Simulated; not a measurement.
Reactions of Br2Sn (`[Br][Sn][Br]`).

Calculated with an electronic-structure code (gas phase, PBE0-D4/def2-TZVP geometries, no zero-point term in ΔE). CBS: MP2 limit from def2 TZ/QZ plus the TZ coupled-cluster correction, frozen cores. This one scheme is used for every species. Double bonds are as drawn, so ΔE can hold a change between cis and trans. Functionals use def2-TZVPP. def2 core potentials past Kr. For Br, Ge, In, Sn outer-core shells are correlated without core-valence functions, which leaves a few kJ/mol of doubt a bond. Scalar relativity is left out up to krypton. Each species was taken in one conformer, which may not be the lowest.

```json
{"reaction": "`[Br][Sn][Br]` + `COC[SiH2]O` → `C[O][Sn][Br]` + `O[SiH2]CBr`", "CCSD(T)/CBS(def2) (kJ/mol)": "?"}
{"reaction": "`[Br][Sn][Br]` + `[NH2][AlH2]` → `[NH2][Sn][Br]` + `[AlH2][Br]`", "CCSD(T)/CBS(def2) (kJ/mol)": "29"}
{"reaction": "`[Br][Sn][Br]` + `CCCC=O` → `[CH3][Sn][Br]` + `O=CCCBr`", "CCSD(T)/CBS(def2) (kJ/mol)": "187"}
{"reaction": "`[Br][Sn][Br]` + `CC/C=C/[SiH3]` → `C[CH2][Sn][Br]` + `[SiH3]/C=C/Br`", "CCSD(T)/CBS(def2) (kJ/mol)": "?"}
{"reaction": "`[Br][Sn][Br]` + `CN(C)[Si]Cl` → `[Cl][Sn][Br]` + `CN(C)[Si]Br`", "CCSD(T)/CBS(def2) (kJ/mol)": "?"}
{"reaction": "`[Br][Sn][Br]` + `[OH][In]([F])[Br]` → `[OH][Sn][Br]` + `[F][In]([Br])[Br]`", "CCSD(T)/CBS(def2) (kJ/mol)": "-22"}
{"reaction": "`[Br][Sn][Br]` + `C[SiH](F)Cl` → `[Cl][Sn][Br]` + `C[SiH](F)Br`", "CCSD(T)/CBS(def2) (kJ/mol)": "19"}
{"reaction": "`[Br][Sn][Br]` + `[OH][Sn][F]` → `[F][Sn][Br]` + `[OH][Sn][Br]`", "CCSD(T)/CBS(def2) (kJ/mol)": "3"}
{"reaction": "`[Br][Sn][Br]` + `[OH][GeH2][OH]` → `[OH][Sn][Br]` + `[OH][GeH2][Br]`", "CCSD(T)/CBS(def2) (kJ/mol)": "31"}
{"reaction": "`[Br][Sn][Br]` + `COB(C)O` → `[CH3][Sn][Br]` + `COB(O)Br`", "CCSD(T)/CBS(def2) (kJ/mol)": "102"}
```

Q: Fill in the missing values. (Estimate.)

A: The calculation gave: `[Br][Sn][Br]` + `COC[SiH2]O` → `C[O][Sn][Br]` + `O[SiH2]CBr`: +25.8 kJ/mol; `[Br][Sn][Br]` + `CC/C=C/[SiH3]` → `C[CH2][Sn][Br]` + `[SiH3]/C=C/Br`: +199.5 kJ/mol; `[Br][Sn][Br]` + `CN(C)[Si]Cl` → `[Cl][Sn][Br]` + `CN(C)[Si]Br`: +13.2 kJ/mol.

Largest T1 diagnostic: 0.018, for `[OH][Sn][F]`.

Wall times of runs on species here (3 to 15 atoms): PBE0-D4/def2-TZVPP single point (27 runs), 0.7 to 11 s each on 2 to 4 threads; PBE0-D4/def2-TZVP relaxation (27 runs), 6 s to 4.2 min each on 2 to 4 threads; CCSD(T)/def2-TZVPP single point (27 runs), 5.5 s to 20 min each on 2 to 4 threads, plus one NVIDIA H100 GPU for one of the runs; PBE0-D4/def2-TZVP vibrational analysis (23 runs), 14 s to 3.2 min each on 2 to 4 threads. They ran on various AMD EPYC, Arm Neoverse and Intel Xeon processors (where recorded). Some hosts and some GPUs were shared, so the times are rough. The program was a development build.
